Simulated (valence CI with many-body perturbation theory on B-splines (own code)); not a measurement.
# Level structure of Lr72+

Method: relativistic CI+MBPT: three valence electrons over a frozen Dirac-Fock core [Ar] 3d10, radial functions for each j: 11 s, 11 p, 10 d, 8 f, 5 g, 2 h, with the one-electron correlation potential Σ1, the two-electron term Σ2, the three-electron term Σ3, Breit, model QED; selected CI, second order for the rest, scaled by the run's own slope (own B-spline code, finite nucleus).

The last digits are not significant, and no measured levels were compared; by estimate large intervals hold to a few tenths of a per cent, small ones and those within an open d or f shell to about a per cent.

Levels 91 to 135 of 189, with energies above the lowest level, (4s^2 4p1/2) J=1/2. "Leading %" is the weight of the configuration and term that name the level; weights of strongly mixed levels are sums over their largest components and can fall short, so below about 35 % the name and the second component can differ from the true leading terms, or belong to a minority configuration. In the jj column 3d3/2^4 stands for four electrons in 3d with j = 3/2. Lifetimes count E1, E2, E3, M1 and M2 decay at the calculated energies, and are blank where another channel may lead or the interval is too uncertain; long ones can be off by a factor of two.

```tsv
No.	Configuration	Term	J	E (Ry)	Leading %	g	Leading jj	Lifetime
91	4p 4d2	4G°	5/2	150.49	50	0.748	4p1/2 4d3/2^2 (99 %)	235 fs
92	4s 4p 4f	2F	5/2	150.52	42	1.072	4s 4p3/2 4f7/2 (87 %)	440 fs
93	4s 4p 4f	2D	3/2	151.17	79	0.851	4s 4p3/2 4f7/2 (92 %)	717 fs
94	4s 4p 4f	2F	7/2	151.75	57	1.098	4s 4p3/2 4f7/2 (90 %)	78.9 fs
95	4s 4p 4f	2G	9/2	151.80	78	1.125	4s 4p3/2 4f7/2 (97 %)	80.0 fs
96	4s 4p 4f	2D	5/2	152.18	72	1.173	4s 4p3/2 4f7/2 (96 %)	72.9 fs
97	4p 4d2	2P°	1/2	152.63	49	0.646	4p1/2 4d3/2^2 (99 %)	80.4 fs
98	4p 4d2	2D°	3/2	153.00	42	0.795	4p1/2 4d3/2^2 (99 %)	40.0 fs
99	4s 4d2	4F	9/2	155.37	66	1.253	4s 4d5/2^2 (93 %)	282 fs
100	4s 4d2	2D	5/2	155.92	51	1.318	4s 4d5/2^2 (96 %)	285 fs
101	4s 4d2	2P	3/2	156.71	45	1.066	4s 4d5/2^2 (96 %)	277 fs
102	4s 4d2	2F	7/2	156.76	60	1.090	4s 4d5/2^2 (92 %)	237 fs
103	4s 4d2	2S	1/2	157.23	63	1.894	4s 4d5/2^2 (98 %)	298 fs
104	4p3	2P°	3/2	158.36	49	1.305	4p3/2^3 (97 %)	34.4 fs
105	4p 4d2	4G°	7/2	159.17	45	1.005	4p1/2 4d3/2 4d5/2 (88 %)	519 fs
106	4p 4d2	2H°	9/2	159.35	43	0.989	4p1/2 4d3/2 4d5/2 (74 %)	605 fs
107	4p 4d2	2D°	5/2	159.39	22	1.034	4p1/2 4d3/2 4d5/2 (90 %)	432 fs
108	4p 4d2	4D°	3/2	159.75	39	1.130	4p1/2 4d3/2 4d5/2 (95 %)	512 fs
109	4p 4d2	4P°	1/2	159.96	50	1.771	4p1/2 4d3/2 4d5/2 (100 %)	606 fs
110	4p 4d2	2F°	7/2	160.91	21	1.068	4p1/2 4d3/2 4d5/2 (56 %)	77.5 fs
111	4p2 4f	2G°	7/2	161.09	50	0.931	4p1/2 4p3/2 4f5/2 (86 %)	120 fs
112	4p2 4f	2F°	5/2	161.10	21	1.073	4p1/2 4d3/2 4d5/2 (59 %)	79.7 fs
113	4p2 4f	4G°	5/2	161.28	43	0.885	4p1/2 4p3/2 4f5/2 (91 %)	96.3 fs
114	4p2 4f	4F°	3/2	161.46	66	0.609	4p1/2 4p3/2 4f5/2 (91 %)	85.9 fs
115	4p 4d2	2P°	3/2	161.90	20	1.142	4p1/2 4d3/2 4d5/2 (69 %)	68.4 fs
116	4p2 4f	2H°	9/2	162.13	36	1.018	4p1/2 4p3/2 4f5/2 (68 %)	161 fs
117	4p2 4f	2F°	5/2	162.19	31	1.053	4p1/2 4p3/2 4f5/2 (58 %)	83.4 fs
118	4p2 4f	2D°	3/2	162.42	34	1.078	4p1/2 4p3/2 4f5/2 (70 %)	96.5 fs
119	4p2 4f	2P°	1/2	162.46	62	0.432	4p1/2 4p3/2 4f5/2 (96 %)	131 fs
120	4p2 4f	4D°	7/2	162.95	22	1.145	4p1/2 4p3/2 4f5/2 (45 %)	79.9 fs
121	4p2 4f	4F°	9/2	163.96	50	1.234	4p1/2 4p3/2 4f7/2 (99 %)	104 fs
122	4p2 4f	2D°	5/2	164.14	53	1.212	4p1/2 4p3/2 4f7/2 (96 %)	117 fs
123	4p2 4f	2H°	11/2	164.25	63	1.140	4p1/2 4p3/2 4f7/2 (96 %)	157 fs
124	4p2 4f	4D°	7/2	164.25	32	1.162	4p1/2 4p3/2 4f7/2 (72 %)	99.7 fs
125	4p2 4f	2F°	7/2	164.26	62	1.092	4p1/2 4p3/2 4f7/2 (94 %)	141 fs
126	4p2 4f	2G°	9/2	164.37	64	1.098	4p1/2 4p3/2 4f7/2 (85 %)	161 fs
127	4p2 4f	2P°	3/2	165.08	51	1.125	4p1/2 4p3/2 4f7/2 (92 %)	150 fs
128	4p2 4f	2F°	5/2	165.16	51	0.976	4p1/2 4p3/2 4f7/2 (94 %)	109 fs
129	4s 4d 4f	4H°	7/2	166.05	85	0.693	4s 4d3/2 4f5/2 (99 %)	83.0 fs
130	4s 4d 4f	4F°	3/2	166.78	61	0.584	4s 4d3/2 4f5/2 (96 %)	66.5 fs
131	4s 4d 4f	4H°	9/2	166.83	46	0.970	4s 4d3/2 4f5/2 (94 %)	65.9 fs
132	4s 4d 4f	4F°	5/2	166.98	34	0.998	4s 4d3/2 4f5/2 (96 %)	70.0 fs
133	4s 4d 4f	4G°	5/2	167.68	61	0.722	4s 4d3/2 4f5/2 (96 %)	60.8 fs
134	4s 4d 4f	4G°	7/2	167.95	42	1.002	4s 4d3/2 4f5/2 (92 %)	62.2 fs
135	4s 4d 4f	2P°	3/2	168.48	33	1.280	4s 4d3/2 4f5/2 (96 %)	63.7 fs
```

Where two levels of one J and parity lie close, their mixing, g and order are uncertain.

The calculation behind this took 72 s (wall time) on one thread of Intel Xeon 6975P-C (Granite Rapids). The host was shared with other jobs.
